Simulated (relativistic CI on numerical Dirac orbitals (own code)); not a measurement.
**Calculated levels, Cm²⁴⁺**

Method of calculation: Dirac-Coulomb-Breit CI, KLI orbitals optimised for each configuration, QED by a radiative potential, unscaled Slater integrals (own radial code, finite nucleus).

Configurations in the expansion (outside the closed core [Kr] 4d10 4f14): 5s2 5p6 5d4, 5s2 5p6 5d3 5f, 5s2 5p5 5d5, 5s2 5p6 5d3 6s, 5s2 5p6 5d3 5g, 5s 5p6 5d5, 5s2 5p5 5d4 5f, 5s2 5p6 5d3 6p, 5s2 5p6 5d2 5f 6s, 5s2 5p5 5d4 5g, 5s 5p6 5d4 5f, 5s2 5p6 5d2 6s 6p, 5s2 5p6 5d3 6d, 5s2 5p5 5d4 6s, 5s2 5p6 5d3 7s, 5s2 5p6 5d3 6f, 5s2 5p6 5d3 7p, 5s2 5p6 5d2 6s2, 5s2 5p6 5d 5f 6s2, 5s2 5p6 5d 5g 6s2, 5s2 5p5 5d2 5f 6s2, 5p6 5d6, 5p5 5d7, 5p5 5d6 5f. Double excitations out of closed p, d and f shells are left out; levels of such configurations are missing from the list, as are those of other unlisted configurations, and high levels can miss mixing partners. These lack a partner that the ground configuration has and come out too high: 5s2 5p5 5d4 5g, 5s2 5p5 5d4 6s.

The lowest level is 5s2 5p6 5d4 3P_0, with 58 % of that term; Hund's rules for 5s2 5p6 5d4 give 5D with J = 0, of which the calculation keeps J, while another term leads.

| No. | Configuration | Term | J | E (cm⁻¹) | % | Landé g | jj configuration (%) |
| --- | --- | --- | --- | --- | --- | --- | --- |
| 1 | 5s2 5p6 5d4 | 3P | 0 | 0 | 58 |  | 5d3/2^4 (97) |
| 2 | 5s2 5p6 5d4 | 5D | 1 | 91941 | 61 | 1.498 | 5d3/2^3 5d5/2 (97) |
| 3 | 5s2 5p6 5d4 | 3F | 4 | 117922 | 28 | 1.073 | 5d3/2^3 5d5/2 (97) |
| 4 | 5s2 5p6 5d4 | 5D | 2 | 120983 | 41 | 1.238 | 5d3/2^3 5d5/2 (90) |
| 5 | 5s2 5p6 5d4 | 3F | 3 | 127949 | 28 | 1.142 | 5d3/2^3 5d5/2 (92) |
| 6 | 5s2 5p6 5d4 | 5D | 0 | 204478 | 64 |  | 5d3/2^2 5d5/2^2 (96) |
| 7 | 5s2 5p6 5d4 | 5D | 2 | 206374 | 47 | 1.247 | 5d3/2^2 5d5/2^2 (91) |
| 8 | 5s2 5p6 5d4 | 3H | 4 | 209750 | 39 | 1.154 | 5d3/2^2 5d5/2^2 (97) |
| 9 | 5s2 5p6 5d4 | 5D | 3 | 212500 | 48 | 1.165 | 5d3/2^2 5d5/2^2 (91) |
| 10 | 5s2 5p6 5d4 | 3H | 5 | 221685 | 67 | 1.085 | 5d3/2^2 5d5/2^2 (99) |
| 11 | 5s2 5p6 5d4 | 1I | 6 | 228599 | 52 | 1.078 | 5d3/2^2 5d5/2^2 (98) |
| 12 | 5s2 5p6 5d4 | 3P | 1 | 230857 | 42 | 1.097 | 5d3/2^2 5d5/2^2 (95) |
| 13 | 5s2 5p6 5d4 | 3F | 3 | 238503 | 44 | 1.084 | 5d3/2^2 5d5/2^2 (96) |
| 14 | 5s2 5p6 5d4 | 3G | 4 | 239806 | 55 | 1.034 | 5d3/2^2 5d5/2^2 (97) |
| 15 | 5s2 5p6 5d4 | 3F | 2 | 242975 | 32 | 1.084 | 5d3/2^2 5d5/2^2 (96) |
| 16 | 5s2 5p6 5d4 | 3F | 2 | 271823 | 48 | 1.001 | 5d3/2^2 5d5/2^2 (95) |
| 17 | 5s2 5p6 5d4 | 3F | 4 | 277509 | 64 | 1.203 | 5d3/2^2 5d5/2^2 (93) |
| 18 | 5s2 5p6 5d4 | 1D | 2 | 303336 | 38 | 1.132 | 5d3/2^2 5d5/2^2 (91) |
| 19 | 5s2 5p6 5d4 | 5D | 4 | 324600 | 33 | 1.155 | 5d3/2 5d5/2^3 (92) |
| 20 | 5s2 5p6 5d4 | 3F | 3 | 326730 | 43 | 1.195 | 5d3/2 5d5/2^3 (96) |
| 21 | 5s2 5p6 5d4 | 3P | 0 | 333966 | 62 |  | 5d3/2^2 5d5/2^2 (70) |
| 22 | 5s2 5p6 5d4 | 3D | 1 | 337984 | 53 | 0.966 | 5d3/2 5d5/2^3 (96) |
| 23 | 5s2 5p6 5d4 | 3G | 5 | 338508 | 67 | 1.144 | 5d3/2 5d5/2^3 (99) |
| 24 | 5s2 5p6 5d4 | 3H | 6 | 340282 | 52 | 1.085 | 5d3/2 5d5/2^3 (98) |
| 25 | 5s2 5p6 5d4 | 3F | 2 | 357201 | 47 | 1.057 | 5d3/2 5d5/2^3 (93) |
| 26 | 5s2 5p6 5d4 | 1F | 3 | 360543 | 35 | 1.086 | 5d3/2 5d5/2^3 (97) |
| 27 | 5s2 5p6 5d4 | 1S | 0 | 378756 | 77 |  | 5d3/2 5d5/2^3 (66) |
| 28 | 5s2 5p6 5d4 | 3F | 3 | 390530 | 66 | 1.065 | 5d3/2 5d5/2^3 (99) |
| 29 | 5s2 5p6 5d4 | 3P | 1 | 390713 | 90 | 1.432 | 5d3/2 5d5/2^3 (97) |
| 30 | 5s2 5p6 5d4 | 1G | 4 | 394370 | 67 | 1.049 | 5d3/2 5d5/2^3 (96) |
| 31 | 5s2 5p6 5d4 | 1D | 2 | 400995 | 61 | 1.131 | 5d3/2 5d5/2^3 (85) |
| 32 | 5s2 5p6 5d4 | 3F | 4 | 459252 | 48 | 1.168 | 5d5/2^4 (96) |
| 33 | 5s2 5p6 5d4 | 1D | 2 | 481173 | 37 | 1.093 | 5d5/2^4 (91) |
| 34 | 5s2 5p6 5d4 | 1S | 0 | 538978 | 50 |  | 5d5/2^4 (89) |
| 35 | 5p5 5d5(4P) | 5D° | 4 | 1006179 | 34 | 1.406 | 5p3/2^3 5d5/2 (85) |
| 36 | 5p5 5d5(4P) | 3P° | 2 | 1024638 | 24 | 1.302 | 5p3/2^3 5d5/2 (93) |
| 37 | 5p5 5d5(2D) | 3D° | 3 | 1047495 | 27 | 1.364 | 5p3/2^3 5d5/2 (87) |
| 38 | 5p5 5d5(2F) | 3D° | 1 | 1077071 | 32 | 0.741 | 5p3/2^3 5d5/2 (68) |
| 39 | 5p5 5d5(6S) | 7P° | 4 | 1092128 | 41 | 1.384 | 5p3/2^3 5d3/2^3 5d5/2^2 (76) |
| 40 | 5s2 5p5 5d5 | 5P° | 3 | 1110640 | 21 | 1.345 | 5p3/2^3 5d3/2^3 5d5/2^2 (89) |
| 41 | 5p5 5d5(4D) | 5F° | 5 | 1114183 | 36 | 1.274 | 5p3/2^3 5d3/2^3 5d5/2^2 (94) |
| 42 | 5p5 5d5(4D) | 5P° | 2 | 1117171 | 21 | 1.182 | 5p3/2^3 5d3/2^3 5d5/2^2 (92) |
| 43 | 5p5 5d5(4G) | 5G° | 6 | 1118089 | 40 | 1.214 | 5p3/2^3 5d3/2^3 5d5/2^2 (93) |
| 44 | 5p5 5d5(4D) | 5P° | 1 | 1120614 | 43 | 1.737 | 5p3/2^3 5d3/2^3 5d5/2^2 (91) |
| 45 | 5p5 5d5(4D) | 5D° | 3 | 1123446 | 30 | 1.295 | 5p3/2^3 5d3/2^3 5d5/2^2 (90) |

Energies count from the lowest computed level; ° marks odd parity. Percentages are summed over parent terms; the parents shown are those of the largest component, closed shells are left out there. Filled j subshells are mostly left out of the jj labels.

The mean weight of the leading LS term, summed over parents, in these 45 levels is 46 %, and that of the leading jj configuration (from the same eigenvectors) 92 %, so jj coupling describes them better and the LS labels are nominal.

At this charge energies of transitions that change n are usually good to better than 1 %, and those within a shell (Δn = 0) to a few per cent. Terms inside the open d or f shell come out 10 to 20 % too wide with unscaled integrals.

LS names give the leading component of a level, which can be under half, so a name can repeat, a term be missing and a line seem to break the LS rules.

Timing: the run behind this needed 25 s of wall time on one thread of Intel Xeon Platinum 8259CL (Skylake/Cascade Lake). The host was shared with other jobs.
